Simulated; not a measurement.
Spin polarisation of the 4f1 shell in neutral cerium. Start: [Xe] 4f(up 0.5, down 0.5) 5d(up 0.5, down 0.5) 6s2; electrons of 4f are moved from spin down to spin up, other shells keep equal spins. Calculated with a radial shooting solver on a logarithmic mesh with Libxc functionals: scalar-relativistic Kohn-Sham, PBE, spin-polarised, spherical densities, point nucleus. Estimate the energy gained and the exchange splitting at a moment of 1 Bohr magnetons.

Answer. At moment 1 the spin-polarisation energy is -0.168 eV and the 4f exchange splitting 0.670 eV, that is 0.670 eV per Bohr magneton; E = -I m^2/4 would give I = 0.671 eV.

Run times: two timed runs behind this took 0.27 s of wall time each, on one thread (processor not recorded).
